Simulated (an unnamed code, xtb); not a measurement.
**Two structures of CH6FInOSi**

We compare I, `C[Si@H](F)[O][InH2]`, a singlet, with II, a singlet given by its coordinates. Both are isolated molecules in the gas phase, relaxed with PBE0-D3(BJ)/def2-SVP; the shapes shown needn't be the lowest conformers.

I (Å):

```csv
atom,x (Å),y (Å),z (Å)
C,-1.3431,0.2650,-1.1674
F,-0.2779,0.9988,1.3426
In,2.7458,-0.9712,0.9877
O,0.9407,-0.9868,0.0831
Si,-0.5129,-0.3136,0.3900
H,-0.7055,0.9881,-1.6990
H,-1.5313,-0.5841,-1.8425
H,-2.3066,0.7493,-0.9453
H,-1.3871,-1.2296,1.1794
H,3.9302,-1.5556,-0.1026
H,2.7194,-0.4276,2.6118
```

II (Å):

```
atom    x (Å)    y (Å)    z (Å)
   C  -0.9516   1.0468  -1.3748
   F   0.2430  -1.0509   0.1410
  In   2.6287  -0.3717   0.6288
   O   1.9071   0.3000  -1.2050
  Si   0.3860  -0.2369  -1.3410
   H  -0.9027   1.6197  -2.3141
   H  -0.8347   1.7526  -0.5385
   H  -1.9477   0.5821  -1.3103
   H   0.1749  -1.2898  -2.3729
   H   2.4262   0.8174   1.8470
   H   3.4734  -1.8541   0.4732
```

Close contacts (Å): C1–Si5 1.85, F2–In3 2.53, F2–Si5 1.70, In3–O4 2.08, In3–Si5 2.99, O4–Si5 1.62, C1–H6 1.10, C1–H7 1.10, C1–H8 1.10, In3–H10 1.71, In3–H11 1.71, Si5–H9 1.49.

**Question.** Which of the two would you expect CCSD(T)/def2-SVP + ΔMP2/def2-TZVPP electronic energies to favour?

**Answer.** Not settled: CCSD(T)/def2-SVP + ΔMP2/def2-TZVPP gives E(II) − E(I) = +1.30 kcal/mol, but this leans on the basis-set step: CCSD(T) alone gives −0.79 kcal/mol.

How the difference moves with the method:

| level | geometry | E(II) − E(I) (kcal/mol) | departure from the last row (kcal/mol) | job, with rough time for the two |
| --- | --- | --- | --- | --- |
| PBE0-D3(BJ)/def2-SVP | PBE0-D3(BJ)/def2-SVP | −0.92 | −2.22 | optimisation, 39 s |
| HF/def2-SVP | PBE0-D3(BJ)/def2-SVP | +1.76 | +0.46 | part of the CCSD(T) run |
| MP2/def2-SVP | PBE0-D3(BJ)/def2-SVP | −0.89 | −2.19 | part of the CCSD(T) run |
| CCSD(T)/def2-SVP | PBE0-D3(BJ)/def2-SVP | −0.79 | −2.09 | single point |
| CCSD(T)/def2-SVP + ΔMP2/def2-TZVPP | PBE0-D3(BJ)/def2-SVP | +1.30 |  | single point, 30 s |

PBE0-D3(BJ)/def2-SVP, MP2/def2-SVP, CCSD(T)/def2-SVP put the two in the other order. The largest departure from CCSD(T)/def2-SVP + ΔMP2/def2-TZVPP is that of PBE0-D3(BJ)/def2-SVP, 2.22 kcal/mol. Levels run at GFN2-xTB geometries aren't shown. The last row adds to CCSD(T) the change of the MP2 difference between the two basis sets, here +2.09 kcal/mol.

With harmonic frequencies from PBE0-D3(BJ)/def2-SVP (ideal gas, rigid rotor, one conformer each, 298.15 K, 1 atm): on the last row, ΔE + ΔZPE = +1.46 kcal/mol. A mode under 50 cm⁻¹ makes harmonic enthalpies and free energies unreliable, so none is given.

The correlated steps freeze 12 core orbitals; the filled d shell of In is correlated, in a basis made for valence electrons. Atoms past krypton carry core potentials in the def2 sets and no spin–orbit term is included. Run with the unnamed code; the last row on 2 threads of Intel(R) Xeon(R) 6975P-C (Granite Rapids) on a shared host.
